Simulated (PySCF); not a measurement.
Field gradients from PBE0/pcSseg-1 densities (PySCF, non-relativistic) at GFN2-xTB geometries, isolated species, one conformer each; χzz is the principal value of largest magnitude, with Q(14N) = 0.02044 b. GFN2-xTB bond lengths can be off by several hundredths of an ångström, more for odd bonds, and the gradients follow them. With so small a basis the couplings can be 20 % off.

**Question.** Rank these 14N sites by the size of the quadrupole coupling, smallest first.
A. The pyrrole-type nitrogen of `C#Cc1cn(CC)cp1`
B. The silicon-bound nitrogen of `C=C[SiH2]C[SiH2]NC`
C. The nitrogen bonded to P and H of `N=P12C=CC(C=C1)C=C2`
D. The silicon-bound nitrogen of `C[Si@H](C[SiH3])[Si@@H](C)N`
E. The secondary amine nitrogen of `CNC[Si@@H]([SiH3])[SiH2]C`
F. The pyridine-type nitrogen of `C/C=P\c1ccccn1`

**Answer.** A (2.461 MHz), C (3.215 MHz), D (4.570 MHz), B (5.132 MHz), F (5.507 MHz), E (5.795 MHz).

All sites together:

```
nucleus                                                       site  Vzz (au)     η  χzz (MHz)
    14N                the pyrrole-type nitrogen of C#Cc1cn(CC)cp1    -0.512  0.20     -2.461
    14N      the nitrogen bonded to P and H of N=P12C=CC(C=C1)C=C2     0.669  0.81      3.215
    14N  the silicon-bound nitrogen of C[Si@H](C[SiH3])[Si@@H](C)N    -0.952  0.31     -4.570
    14N               the pyridine-type nitrogen of C/C=P\c1ccccn1    -1.147  0.35     -5.507
    14N  the secondary amine nitrogen of CNC[Si@@H]([SiH3])[SiH2]C    -1.207  0.14     -5.795
    14N           the silicon-bound nitrogen of C=C[SiH2]C[SiH2]NC    -1.069  0.36     -5.132
```

Cost: 6 timed runs behind this (PBE0/pcSseg-1 NMR shielding; inputs of 17 to 22 atoms) took 29 s to 1.7 min of wall time each (median 74 s), on one thread of Arm Neoverse N1 or Arm Neoverse V2 (where recorded). Some hosts were shared with other jobs.
